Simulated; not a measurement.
Values are calculated unless marked as measured or tabulated.
All-electron atom: Mt in [Rn] 5f14 6d6 7s2 7d1 (a chosen configuration; the ground configuration is not known).

Level of theory: scalar-relativistic Kohn-Sham, PBE, spin-polarised, spherical densities, point nucleus; open shells are filled with parallel spins first (spin-orbit coupling, left out, can overturn this in heavy ions) (a radial shooting solver on a logarithmic mesh with Libxc functionals).

Energy parts (Ry):
part                        energy
total                  -87404.0811
kinetic                114736.3856
electron-nucleus      -232148.6676
Hartree                 31306.3173
exchange-correlation    -1298.1164

Orbitals (lengths in bohr, moments of r in powers of bohr; r(max) is where P^2 peaks; r(90%) holds 90 % of the orbital's charge):
| orbital | occ. | eigenvalue (Ry) | r(max) | r(90%) |
|---|---|---|---|---|
| 1s up | 1 | -13203.81 | 0.005604 | 0.0195 |
| 1s down | 1 | -13203.81 | 0.005604 | 0.0195 |
| 2s up | 1 | -2652.836 | 0.03596 | 0.0681 |
| 2s down | 1 | -2652.827 | 0.03596 | 0.0681 |
| 2p up | 3 | -2017.922 | 0.03306 | 0.0709 |
| 2p down | 3 | -2017.914 | 0.03306 | 0.0709 |
| 3s up | 1 | -705.1527 | 0.1038 | 0.166 |
| 3s down | 1 | -705.1495 | 0.1038 | 0.166 |
| 3p up | 3 | -535.4079 | 0.1119 | 0.182 |
| 3p down | 3 | -535.4046 | 0.1119 | 0.182 |
| 3d up | 5 | -429.0603 | 0.09255 | 0.173 |
| 3d down | 5 | -429.0542 | 0.09255 | 0.173 |
| 4s up | 1 | -198.2537 | 0.2302 | 0.343 |
| 4s down | 1 | -198.2464 | 0.2302 | 0.343 |
| 4p up | 3 | -143.4126 | 0.2564 | 0.386 |
| 4p down | 3 | -143.4062 | 0.2564 | 0.386 |
| 4d up | 5 | -102.9108 | 0.2591 | 0.408 |
| 4d down | 5 | -102.9031 | 0.2591 | 0.408 |
| 4f up | 7 | -64.43833 | 0.2189 | 0.402 |
| 4f down | 7 | -64.43096 | 0.2189 | 0.402 |
| 5s up | 1 | -50.06614 | 0.4610 | 0.671 |
| 5s down | 1 | -50.04842 | 0.4610 | 0.671 |
| 5p up | 3 | -32.03510 | 0.5266 | 0.780 |
| 5p down | 3 | -32.01988 | 0.5267 | 0.780 |
| 5d up | 5 | -17.51172 | 0.5808 | 0.902 |
| 5d down | 5 | -17.49703 | 0.5809 | 0.901 |
| 5f up | 7 | -4.20339 | 0.6544 | 1.18 |
| 5f down | 7 | -4.17020 | 0.6541 | 1.17 |
| 6s up | 1 | -8.86790 | 0.9288 | 1.41 |
| 6s down | 1 | -8.79693 | 0.9267 | 1.40 |
| 6p up | 3 | -4.28845 | 1.136 | 1.80 |
| 6p down | 3 | -4.15077 | 1.129 | 1.79 |
| 6d up | 5 | -0.96097 | 1.520 | 2.81 |
| 6d down | 1 | -0.78768 | 1.513 | 2.91 |
| 7s up | 1 | -1.04370 | 2.182 | 3.59 |
| 7s down | 1 | -0.90723 | 2.218 | 3.73 |
| 7d up | 1 | -0.05895 | 9.070 | 14.6 |

The highest occupied level is 7d up at -0.802 eV. The density falls to 0.001 e/bohr^3 at r = 4.29 bohr. Spin moment in Bohr magnetons: 5.

Run time: the run behind this took 0.51 s on one thread (processor not recorded).
